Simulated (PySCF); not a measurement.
Species: C₆H₆BrN.
Numbering: `[NH2:1][c:2]1[cH:3][cH:4][cH:5][cH:6][c:7]1[Br:8]` (hydrogens: H9, H10 on N1; H11 on C3; H12 on C4; H13 on C5; H14 on C6)

Computed by this run: PBE0-D3(BJ)/def2-SVP geometry optimisation, gas phase in PySCF; density fitting, grid level 1; the optimiser is geomeTRIC in internal coordinates, started from a GFN2-xTB structure with every atom displaced at random (about 0.01 Å).

Step 0: E = -77825.1439 eV
```
atom  x, y, z in Å  |  force x, y, z in eV/Å
N1      2.1691   -0.4292   -0.6138   -1.790   2.165   0.550
C2      0.8381   -0.2043   -0.2557    1.585  -0.225  -0.333
C3      0.0533   -1.2384    0.2852    2.773  -0.306  -0.867
C4     -1.1886   -1.0164    0.6990   -3.339  -0.229   1.206
C5     -1.7991    0.2302    0.6021   -0.365   0.794   0.015
C6     -1.0627    1.2847    0.0712    0.051  -0.453   0.068
C7      0.2463    1.0552   -0.3512   -0.013   0.788  -0.271
Br8     1.2387    2.5255   -1.1052   -0.234  -0.473   0.230
H9      2.5908    0.2976   -1.1820    0.100  -0.259   0.003
H10     2.4521   -1.3542   -0.7346    0.596  -1.655  -0.357
H11     0.5145   -2.2166    0.3797    0.057  -0.285   0.031
H12    -1.7781   -1.8359    1.1314    0.157   0.030  -0.080
H13    -2.8360    0.4183    0.9382    0.478  -0.241  -0.111
H14    -1.5018    2.2699   -0.0106   -0.056   0.350  -0.086
```

Step 1: E = -77825.1993 eV
```
atom  x, y, z in Å  |  force x, y, z in eV/Å
N1      2.1529   -0.4038   -0.6223    0.472  -0.542   0.275
C2      0.8992   -0.1789   -0.1388   -0.191   0.158  -0.671
C3      0.1161   -1.2190    0.3787   -0.928  -0.131  -0.095
C4     -1.2478   -1.0281    0.6481    0.890  -0.070   0.542
C5     -1.8070    0.2442    0.5948   -0.180  -0.076   0.004
C6     -1.0337    1.3029    0.1336   -0.015   0.173   0.042
C7      0.2780    1.0858   -0.2673   -0.062  -0.227  -0.133
Br8     1.1596    2.4356   -1.2538    0.162   0.205   0.141
H9      2.5633    0.2993   -1.2143    0.078   0.183  -0.095
H10     2.4501   -1.3611   -0.7992   -0.198   0.373   0.118
H11     0.5407   -2.2221    0.4585    0.079  -0.008  -0.014
H12    -1.8355   -1.8825    0.9861   -0.081  -0.023   0.008
H13    -2.8431    0.4063    0.8961   -0.029   0.034  -0.058
H14    -1.4561    2.3077    0.0535    0.001  -0.048  -0.064
```

Step 2: E = -77825.2939 eV
```
atom  x, y, z in Å  |  force x, y, z in eV/Å
N1      2.1613   -0.4105   -0.6232    0.090  -0.052   0.159
C2      0.8798   -0.1870   -0.2031   -0.107   0.155  -0.263
C3      0.0897   -1.2211    0.3323   -0.219  -0.201  -0.084
C4     -1.2441   -1.0298    0.6871    0.385   0.116   0.179
C5     -1.8149    0.2388    0.6025    0.026   0.014  -0.021
C6     -1.0480    1.2887    0.0998   -0.041   0.108   0.067
C7      0.2646    1.0815   -0.3126   -0.085  -0.206  -0.108
Br8     1.1919    2.4903   -1.1825    0.032  -0.022   0.150
H9      2.6091    0.2925   -1.1958   -0.060   0.027   0.012
H10     2.4563   -1.3641   -0.7756   -0.038   0.030   0.016
H11     0.5271   -2.2194    0.4181    0.046  -0.002  -0.005
H12    -1.8198   -1.8772    1.0670   -0.009   0.020  -0.007
H13    -2.8447    0.4119    0.9203    0.001   0.024  -0.038
H14    -1.4717    2.2917    0.0192   -0.021  -0.009  -0.056
```

**Question.** Estimate the geometry and energy of step 3. (The exact step hangs on the optimiser's Hessian estimate; all steps are aligned on step 2, rigid shifts and turns removed.)

**Answer.** E = -77825.2765 eV, largest force 0.713 eV/Å
```
atom  x, y, z in Å  |  force x, y, z in eV/Å
N1      2.1544   -0.4188   -0.6065   -0.104   0.696  -0.115
C2      0.8492   -0.2110   -0.2595    0.033  -0.471   0.294
C3      0.0896   -1.2648    0.2873   -0.131   0.584  -0.074
C4     -1.2006   -1.0049    0.7152   -0.493  -0.454   0.135
C5     -1.8027    0.2499    0.5998   -0.011   0.120   0.002
C6     -1.0777    1.3056    0.0534    0.171  -0.520   0.111
C7      0.2283    1.0518   -0.3528    0.244   0.265  -0.161
Br8     1.2442    2.4899   -1.0508    0.081   0.125  -0.099
H9      2.5483    0.3166   -1.1804    0.294  -0.176  -0.073
H10     2.4725   -1.3596   -0.7632    0.013  -0.140  -0.085
H11     0.5358   -2.2597    0.3818   -0.063   0.076   0.018
H12    -1.7750   -1.8305    1.1423   -0.057   0.004   0.036
H13    -2.8283    0.4156    0.9340   -0.006  -0.076   0.030
H14    -1.5013    2.3066   -0.0469    0.029  -0.034  -0.017
```

The energy changes by +0.0174 eV. The first-order estimate −F·Δx gives -0.0980 eV and the mean of the old and new forces, exact on a quadratic surface, +0.0161 eV. The step makes an angle of 58° with the force vector and moves no atom by more than 0.142 Å. The energy falls at the start of this step and ends higher, so the step passed the lowest point of its straight line.

The cost below is that of the whole optimisation. Time: 2.2 min; peak memory 0.65 GiB. Hardware: one thread, Arm Neoverse V2 (aarch64), shared host.
